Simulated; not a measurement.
An input meant for W(C6H5OMe)2 (C₁₄H₁₆O₂W) (charge 0, singlet; atoms displaced at random, 0.15 Å in each coordinate; with a point charge).

```yaml
crystal:
  periodic: [false, false, false]
  atoms:
    - {symbol: W, position_ang: [0.175386, 0.007859, -0.038894]}
    - {symbol: C, position_ang: [-0.614891, 1.257198, 2.132914]}
    - {symbol: O, position_ang: [-1.407741, 2.299711, 2.149948]}
    - {symbol: C, position_ang: [-0.873758, 3.467835, 1.528550]}
    - {symbol: C, position_ang: [-1.216023, -0.183205, 1.687954]}
    - {symbol: C, position_ang: [-0.366529, -1.486871, 1.593912]}
    - {symbol: C, position_ang: [1.024051, -1.097776, 1.595873]}
    - {symbol: C, position_ang: [1.615932, -0.007098, 1.903646]}
    - {symbol: C, position_ang: [0.653251, 1.429549, 2.061915]}
    - {symbol: H, position_ang: [-1.790972, 3.904710, 1.601354]}
    - {symbol: H, position_ang: [-0.390574, 3.625613, 0.457562]}
    - {symbol: H, position_ang: [-0.063811, 3.953195, 2.305146]}
    - {symbol: H, position_ang: [-2.062041, -0.032037, 1.614159]}
    - {symbol: H, position_ang: [-0.869921, -2.237901, 1.782569]}
    - {symbol: H, position_ang: [1.513503, -2.424779, 1.472330]}
    - {symbol: H, position_ang: [2.729110, -0.162947, 1.793690]}
    - {symbol: H, position_ang: [1.289394, 2.162606, 1.747336]}
    - {symbol: C, position_ang: [-0.497453, -1.012123, -1.882600]}
    - {symbol: O, position_ang: [-0.649106, -2.558953, -2.021941]}
    - {symbol: C, position_ang: [0.115388, -3.847788, -1.852308]}
    - {symbol: C, position_ang: [-1.144989, -0.259684, -1.717561]}
    - {symbol: C, position_ang: [-1.077780, 1.225653, -1.834565]}
    - {symbol: C, position_ang: [0.251518, 1.466457, -1.819256]}
    - {symbol: C, position_ang: [1.491099, 0.390870, -1.809083]}
    - {symbol: C, position_ang: [1.300910, -1.152614, -1.875545]}
    - {symbol: H, position_ang: [-0.559288, -4.660910, -1.943128]}
    - {symbol: H, position_ang: [0.528180, -3.339633, -0.581769]}
    - {symbol: H, position_ang: [0.979737, -3.974053, -2.713886]}
    - {symbol: H, position_ang: [-2.305270, -0.501416, -1.968266]}
    - {symbol: H, position_ang: [-1.681312, 1.876769, -2.121922]}
    - {symbol: H, position_ang: [0.985479, 2.625736, -1.660580]}
    - {symbol: H, position_ang: [2.763633, 0.355358, -1.696552]}
    - {symbol: H, position_ang: [1.881883, -1.548143, -1.665985]}
basis:
  gaussian: {orbitals: def2-mTZVP, point_charges: [{charge: 0.50, position_ang: [6.589, 0.791, 0.795]}]}
magnetization: {spin_polarized: true, initial_magnetization: 8}
hamiltonian: {xc: {name: wB97X-V}, pseudopotentials: {relativity: scalar}}
scf: {omitted_lower_state_checks: [starts]}
```

```sh
$ dft run in.yaml --threads 2 --pin off --events-out ev --progress --plain --max-ram 32768MiB --backend cuda --devices 0, --max-vram 18GiB
```

Shortened log:

```
Functional definition: wB97X-V
3949 factors; their error is unknown
997 factors; integrals over basis functions are off by at most 7.3e-6 eV
mean field evaluation 1: about -20638.9695 eV, gradient 6.8e1 eV
mean field evaluation 2: about -20611.8097 eV, gradient 1.1e2 eV
mean field evaluation 4: about -20661.6055 eV, gradient 1.1e1 eV
mean field evaluation 8: about -20662.6413 eV, gradient 1.0e0 eV
mean field evaluation 16: about -20663.0956 eV, gradient 1.1e0 eV
mean field -20663.19807380 eV, -759.3585231936 hartree, gradient 2.4e-5 eV, S^2 20.052481; 0 other end points of the search recorded, 0 dependent functions left out
reference -20663.19807168 eV, -759.3585231156 hartree; 69, 61 occupied and 329, 337 virtual orbitals, 3949 factors
Total energy: -20663.19807168 eV, -759.3585231156 hartree
Relativity: scalar
Checks for a lower state left out: starts
```

In this input the spin is set far too high (8 unpaired electrons typed, 0 in the singlet as meant). The run converged. The result belongs to that input, not to the species as meant.

In the def2 sets W takes a core potential; there is no spin–orbit coupling.

The run behind this (33 atoms in its input) took 36 s (wall time) on one NVIDIA H100 GPU, with 2 threads of AMD EPYC 7R13. The host and GPU were shared, so the time is rough. The program was a development build.
